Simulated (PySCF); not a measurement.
**Correlation energy of Cm²⁺ (curium, charge +2)**

[Rn] 5f8, high-spin 7F determinant. Calculation: PySCF 2.14, in ANO-RCC-VTZP (9s8p6d4f2g1h, 120 functions); scalar relativity by spin-free X2C-1e. Frozen: [Xe] 4f14 5d10; 16 electrons correlated.

| level | correlation energy (mhartree) |
| --- | --- |
| CCSD | -585.52 |
| (T) | -23.27 |
| CCSD(T) | -608.79 |

Diagnostics: T1 = 0.0087, D1 = 0.0186, largest double amplitude 0.020.

Spin-orbit coupling, absent here, splits the open shell strongly.

Cost of the coupled-cluster step: 44 s of wall time on 2 threads of Neoverse-V1 (shared host), for 16 correlated electrons.
